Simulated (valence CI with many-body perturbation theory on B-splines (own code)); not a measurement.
# E1 transitions of Cn CVII

Level of theory: relativistic CI+MBPT: four valence electrons over a frozen Dirac-Fock core [He], a basis of 11 s, 11 p, 10 d, 8 f, 5 g, 2 h functions for each j, with the one-electron correlation potential Σ1 (screened to all orders), the two-electron term Σ2, the three-electron term Σ3, Breit, model QED; selected single and double excitations, second order for the rest, scaled by the run's own slope (own B-spline code, finite nucleus).

The last digits are not significant, and no measured levels were compared; by estimate large intervals hold to a few tenths of a per cent, small ones and those within an open d or f shell to about a per cent. Among the levels kept, up to 1900 cm⁻¹ of a level comes from second order outside the variational space, and about a tenth of that is noise between levels of different J, which matters for small intervals. The start configuration was taken from a lighter ion of the sequence.

Lines 201 to 250 of 589 in falling wavelength, among levels below 44060 eV, chosen from the strongest by gf and those to the six lowest levels. Wavelengths and rates use the calculated energies. Electric multipoles are in the length gauge, E1 and E2 with the static RPA response of the core. Weak lines are less certain than strong ones. Lines between different terms over intervals too small for the method are left out, as are lines whose strength nearly cancels. The highest levels of a list are the least certain.

Levels are named by their leading jj configuration (3d3/2^4 stands for four electrons in 3d with j = 3/2), which in mixed levels can hold well under half, so a name can repeat and another be missing. Letters in brackets count levels of one name in rising energy.

| λ vac (nm) | Upper | Lower | A (s⁻¹) | log gf | Branch % |
| --- | --- | --- | --- | --- | --- |
| 0.7595 | (2s 2p1/2 2p3/2 3s) J=2 [b] | (2s^2 2p1/2 4s) J=1 | 7.78e+11 | -1.47 | 0.0 |
| 0.7012 | (2p1/2^2 2p3/2 3s) J=1 | (2s 2p1/2^2 4s) J=0 | 3.08e+11 | -2.17 | 0.0 |
| 0.4086 | (2s^2 2p1/2 3d3/2) J=1 | (2s 2p1/2^2 3s) J=0 | 1.82e+12 | -1.86 | 0.0 |
| 0.3671 | (2s^2 2p1/2 3d3/2) J=1 | (2s^2 2p1/2 3p1/2) J=0 | 6.39e+13 | -0.41 | 0.4 |
| 0.3611 | (2s 2p1/2^2 3p3/2) J=1 | (2s 2p1/2^2 3s) J=0 | 9.25e+13 | -0.27 | 6.1 |
| 0.3596 | (2s 2p1/2^2 3d3/2) J=1 | (2s 2p1/2^2 3p1/2) J=0 | 7.09e+13 | -0.38 | 4.8 |
| 0.3586 | (2s 2p1/2^2 3d3/2) J=1 | (2s 2p1/2^2 3p1/2) J=1 | 3.62e+13 | -0.68 | 2.4 |
| 0.3586 | (2s 2p1/2^2 3d3/2) J=2 | (2s 2p1/2^2 3p1/2) J=1 | 1.06e+14 | 0.01 | 6.2 |
| 0.3568 | (2s^2 2p1/2 3d3/2) J=2 | (2s^2 2p1/2 3p1/2) J=1 | 1.08e+14 | 0.01 | 6.9 |
| 0.3542 | (2s^2 2p1/2 3d3/2) J=1 | (2s^2 2p1/2 3p1/2) J=1 | 3.75e+13 | -0.67 | 0.3 |
| 0.3538 | (2s^2 2p1/2 3p3/2) J=2 | (2s^2 2p1/2 3s) J=1 | 1.51e+14 | 0.15 | 79.5 |
| 0.3534 | (2s 2p1/2^2 3p3/2) J=2 | (2s 2p1/2^2 3s) J=1 | 1.52e+14 | 0.15 | 76.4 |
| 0.3534 | (2s^2 2p1/2 3p3/2) J=1 | (2s^2 2p1/2 3s) J=1 | 5.13e+13 | -0.54 | 28.8 |
| 0.3533 | (2s^2 2p1/2 3p3/2) J=1 | (2s^2 2p1/2 3s) J=0 | 1.02e+14 | -0.24 | 57.1 |
| 0.3517 | (2s 2p1/2^2 3p3/2) J=1 | (2s 2p1/2^2 3s) J=1 | 5.21e+13 | -0.54 | 3.4 |
| 0.3283 | (2s 2p1/2^2 3p3/2) J=1 | (2s^2 2p1/2 3p1/2) J=0 | 4.69e+12 | -1.64 | 0.3 |
| 0.3274 | (2s^2 2p1/2 3d5/2) J=2 | (2s 2p1/2^2 3s) J=1 | 3.96e+11 | -2.50 | 0.0 |
| 0.1875 | (2s^2 2p1/2 4p1/2) J=1 | (2s^2 2p1/2 3d3/2) J=1 | 3.83e+13 | -1.22 | 4.1 |
| 0.1869 | (2s 2p1/2^2 4p1/2) J=0 | (2s 2p1/2^2 3d3/2) J=1 | 2.25e+14 | -0.93 | 24.7 |
| 0.1868 | (2s 2p1/2^2 4p1/2) J=1 | (2s 2p1/2^2 3d3/2) J=2 | 1.86e+14 | -0.53 | 7.8 |
| 0.1868 | (2s 2p1/2^2 4p1/2) J=1 | (2s 2p1/2^2 3d3/2) J=1 | 3.77e+13 | -1.23 | 1.6 |
| 0.1867 | (2s^2 2p1/2 4p1/2) J=1 | (2s^2 2p1/2 3d3/2) J=2 | 1.87e+14 | -0.53 | 20.2 |
| 0.1864 | (2s^2 2p1/2 4p1/2) J=0 | (2s^2 2p1/2 3d3/2) J=1 | 2.19e+14 | -0.94 | 24.1 |
| 0.1859 | (2s 2p1/2^2 4s) J=1 | (2s 2p1/2^2 3p3/2) J=1 | 9.66e+13 | -0.82 | 6.5 |
| 0.1854 | (2s 2p1/2^2 4s) J=1 | (2s 2p1/2^2 3p3/2) J=2 | 4.84e+14 | -0.13 | 32.5 |
| 0.1854 | (2s^2 2p1/2 4s) J=0 | (2s^2 2p1/2 3p3/2) J=1 | 5.83e+14 | -0.52 | 39.0 |
| 0.1853 | (2s^2 2p1/2 4s) J=1 | (2s^2 2p1/2 3p3/2) J=1 | 9.69e+13 | -0.83 | 5.9 |
| 0.1852 | (2s 2p1/2^2 4s) J=0 | (2s 2p1/2^2 3p3/2) J=1 | 5.80e+14 | -0.53 | 40.2 |
| 0.1852 | (2s^2 2p1/2 4s) J=1 | (2s^2 2p1/2 3p3/2) J=2 | 4.88e+14 | -0.12 | 29.9 |
| 0.1715 | (2s 2p1/2 2p3/2 3p1/2) J=2 [b] | (2s 2p1/2^2 3d5/2) J=3 | 3.48e+12 | -2.11 | 0.1 |
| 0.1701 | (2s^2 2p3/2 3p1/2) J=2 | (2s^2 2p1/2 3d5/2) J=3 | 1.04e+13 | -1.65 | 7.2 |
| 0.1700 | (2s^2 2p3/2 3p1/2) J=1 | (2s^2 2p1/2 3d5/2) J=2 | 6.99e+12 | -2.04 | 5.4 |
| 0.1695 | (2s 2p1/2^2 4p3/2) J=1 | (2s 2p1/2^2 3d5/2) J=2 | 7.07e+13 | -1.04 | 4.6 |
| 0.1692 | (2s 2p1/2^2 4p3/2) J=2 | (2s 2p1/2^2 3d5/2) J=2 | 4.89e+12 | -1.98 | 1.2 |
| 0.1690 | (2s^2 2p1/2 4p3/2) J=1 | (2s^2 2p1/2 3d5/2) J=2 | 7.16e+13 | -1.04 | 22.2 |
| 0.1689 | (2s^2 2p1/2 4p3/2) J=2 | (2s^2 2p1/2 3d5/2) J=2 | 4.18e+12 | -2.05 | 1.5 |
| 0.1689 | (2s^2 2p1/2 4p3/2) J=2 | (2s^2 2p1/2 3d5/2) J=3 | 6.28e+13 | -0.87 | 22.9 |
| 0.1687 | (2s 2p1/2^2 4p3/2) J=2 | (2s 2p1/2^2 3d5/2) J=3 | 6.80e+13 | -0.84 | 17.3 |
| 0.1679 | (2s 2p1/2 2p3/2 3p1/2) J=1 [c] | (2s 2p1/2^2 3d5/2) J=2 | 8.80e+12 | -1.95 | 0.2 |
| 0.1617 | (2s 2p1/2^2 4f5/2) J=3 | (2s 2p1/2^2 3d5/2) J=2 | 9.03e+12 | -1.61 | 0.5 |
| 0.1617 | (2s 2p1/2^2 4f5/2) J=2 | (2s 2p1/2^2 3d5/2) J=2 | 1.03e+14 | -0.69 | 5.2 |
| 0.1613 | (2s^2 2p1/2 4f5/2) J=3 | (2s^2 2p1/2 3d5/2) J=2 | 5.33e+12 | -1.84 | 0.3 |
| 0.1613 | (2s^2 2p1/2 4f5/2) J=3 | (2s^2 2p1/2 3d5/2) J=3 | 1.10e+14 | -0.52 | 5.6 |
| 0.1612 | (2s^2 2p1/2 4f5/2) J=2 | (2s^2 2p1/2 3d5/2) J=2 | 1.08e+14 | -0.68 | 5.3 |
| 0.1612 | (2s^2 2p1/2 4f5/2) J=2 | (2s^2 2p1/2 3d5/2) J=3 | 7.72e+12 | -1.82 | 0.4 |
| 0.1612 | (2s 2p1/2^2 4f5/2) J=3 | (2s 2p1/2^2 3d5/2) J=3 | 1.11e+14 | -0.52 | 5.6 |
| 0.1612 | (2s 2p1/2^2 4f5/2) J=2 | (2s 2p1/2^2 3d5/2) J=3 | 7.89e+12 | -1.81 | 0.4 |
| 0.1590 | (2s 2p1/2^2 4f7/2) J=3 | (2s 2p1/2^2 3d5/2) J=2 | 1.71e+15 | 0.66 | 90.3 |
| 0.1586 | (2s^2 2p1/2 4f7/2) J=4 | (2s^2 2p1/2 3d5/2) J=3 | 1.79e+15 | 0.78 | 95.0 |
| 0.1585 | (2s^2 2p1/2 4f7/2) J=3 | (2s^2 2p1/2 3d5/2) J=2 | 1.70e+15 | 0.65 | 90.1 |

(1) How does gf follow from A for the line at 0.1687 nm?

## Answers

(1) gf = 1.4992 × (2J+1)_upper × A / σ², with σ = 59287373 cm⁻¹ and 2J+1 = 5: gf = 0.145.

The run behind this needed 3.1 min of wall time on one thread of Arm Neoverse N1. The host was shared, so the time is rough.
